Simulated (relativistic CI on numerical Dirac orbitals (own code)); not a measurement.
Slater and spin-orbit integrals, No56+

Method of calculation: Dirac-Coulomb-Breit CI, separate exchange-only KLI orbitals for each configuration, model QED, unscaled Slater integrals (own radial code, finite nucleus).

Slater integrals F^k, G^k are unscaled and averaged over j, outside the closed core [Ar] 3d10; ζ comes from projecting the Hamiltonian with its Breit term on Σ l·s of the shell.

- 4s2 4p6 4d9 4f: ζ(4d) = 297840, F^2(4d,4f) = 367100, F^4(4d,4f) = 237690, G^1(4d,4f) = 357680, G^3(4d,4f) = 252080, G^5(4d,4f) = 186880, ζ(4f) = 64819 cm⁻¹; <r>(4d) = 0.2742, <r^2>(4d) = 0.08618, <r>(4f) = 0.2518, <r^2>(4f) = 0.07168 (bohr units).
- 4s2 4p5 4d10 4f: ζ(4p) = 2.6649e+06, F^2(4p,4f) = 373600, G^2(4p,4f) = 287070, G^4(4p,4f) = 212890, ζ(4f) = 64645 cm⁻¹; <r>(4p) = 0.2712, <r^2>(4p) = 0.08382, <r>(4f) = 0.2518, <r^2>(4f) = 0.07169 (bohr units).
- 4s 4p6 4d10 4f: G^3(4s,4f) = 270130, ζ(4f) = 65164 cm⁻¹; <r>(4s) = 0.2554, <r^2>(4s) = 0.07372, <r>(4f) = 0.2517, <r^2>(4f) = 0.07162 (bohr units).

Averages of the first 10 configurations, taken without configuration mixing, which lowers the lowest level and can move excited configurations by several eV; other configurations of the list can lie among them:

```
  Configuration  Parity  States  Average energy above the lowest level (eV)
   4s2 4p6 4d10    even       1                                         0.2
 4s2 4p6 4d9 4f     odd     140                                       396.0
4s2 4p5 4d10 4f    even      84                                       928.3
 4s 4p6 4d10 4f     odd      28                                      1462.1
 4s2 4p6 4d9 5s    even      20                                      1040.9
 4s2 4p6 4d9 5p     odd      60                                      1271.4
 4s2 4p6 4d9 5d    even     100                                      1503.8
4s2 4p5 4d10 5s     odd      12                                      1574.5
   4p6 4d10 4f2    even      91                                      2928.6
    4p6 4d9 4f3     odd    3640                                      3325.8
```

Timing: the run behind this needed 3.3 s of wall time on one thread of Arm Neoverse N1. The host was shared, so the time is rough.
